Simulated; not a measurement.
Reactions of `[AlH2][SiH2][O][AlH][SiH3]`.

Computed with an electronic-structure code on PBE0-D4/def2-TZVP structures; ΔE is electronic, products minus reactants. CBS: MP2 limit from def2 TZ/QZ plus the TZ coupled-cluster correction, frozen cores. This one scheme is used for every species. Functionals use def2-TZVPP. B3LYP here is the variant with VWN-RPA as its local correlation; programs differ in this. One conformer a species, not always the lowest. Close contacts that the SMILES don't draw, and that count in the energies: H···Al 1.82 Å in `[AlH2][SiH2][O][AlH][SiH3]`; Al···S 2.55 Å in `F[CH](S)[AlH][SiH3]`.

| reaction | B3LYP-D4 (kJ/mol) | HF/CBS(def2) (kJ/mol) | CCSD(T)/CBS(def2) (kJ/mol) |
| --- | --- | --- | --- |
| `[AlH2][SiH2][O][AlH][SiH3]` + `FCS` → `F[CH](S)[AlH][SiH3]` + `O[SiH2][AlH2]` | 201 | 185 | 210 |
| `[AlH2][SiH2][O][AlH][SiH3]` + `[SiH3]OCS` → `[SiH3]OCS[SiH3]` + `[AlH2][O][SiH2][AlH2]` | -9 | -67 | 4 |
| `[AlH2][SiH2][O][AlH][SiH3]` + `[OH][AlH2]` → `[AlH2][O][SiH2][AlH2]` + `[OH][AlH][SiH3]` | 40 | -16 | 54 |
| `[AlH2][SiH2][O][AlH][SiH3]` + `B1C[SiH2]1` → `[SiH3]C1B[SiH2]1` + `[AlH2][O][SiH2][AlH2]` | 24 | -47 | 31 |
| `[AlH2][SiH2][O][AlH][SiH3]` + CH₃OH → `C[O][AlH2]` + `[SiH3][O][AlH][SiH3]` | -113 | -181 | -97 |

Largest T1 diagnostic: 0.015, for `[AlH2][SiH2][O][AlH][SiH3]`.

Wall times of runs on species here (5 to 13 atoms): PBE0-D4/def2-TZVPP single point (14 runs), 0.7 to 7 s each; PBE0-D4/def2-TZVP vibrational analysis (13 runs), 22 s to 5 min each. They ran on 2 to 4 threads of various Arm Neoverse and Intel Xeon processors (where recorded). Some hosts were shared, and the program was a development build.
